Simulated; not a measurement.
All-electron atom: the vanadium ion V2+ in [Ar] 3d3 (the NIST ground configuration). Method: scalar-relativistic Kohn-Sham, PBEsol, spin-polarised, spherical densities, finite nucleus; open shells are filled with parallel spins first; Fermi nuclear charge, rms radius 3.6002 fm; computed with a radial shooting solver on a logarithmic mesh with Libxc functionals.

Radial electron density D(r) = 4 pi r^2 rho(r):

```
   r/bohr * D(r) (the largest magnitude, 29.3, reaches the edge; | marks zero)
 0.005839 |    *
 0.007483 |       *
 0.009589 |           *
  0.01219 |                *
  0.01562 |                       *
  0.02002 |                               *
  0.02565 |                                       *
  0.03261 |                                              *
  0.04179 |                                                  *
  0.05355 |                                                  *
  0.06862 |                                             *
  0.08724 |                                       *
   0.1118 |                                      *
   0.1433 |                                            *
   0.1836 |                                                    *
   0.2334 |                                                      *
   0.2991 |                                           *
   0.3832 |                           *
   0.4911 |                 *
   0.6293 |                  *
      0.8 |                     *
    1.025 |                  *
    1.314 |           *
    1.684 |    *
     2.14 | *
    2.743 *
    3.514 *
    4.504 *
```

D(r) has 3 maxima, at r = 0.0460, 0.215, 0.826 bohr, and minima at 0.103, 0.532 bohr, inside which lie 2.13, 10.50 electrons.

Timing: the run behind this took 0.18 s (wall time) on one thread of Arm Neoverse N1. The host was shared, so the time is rough.
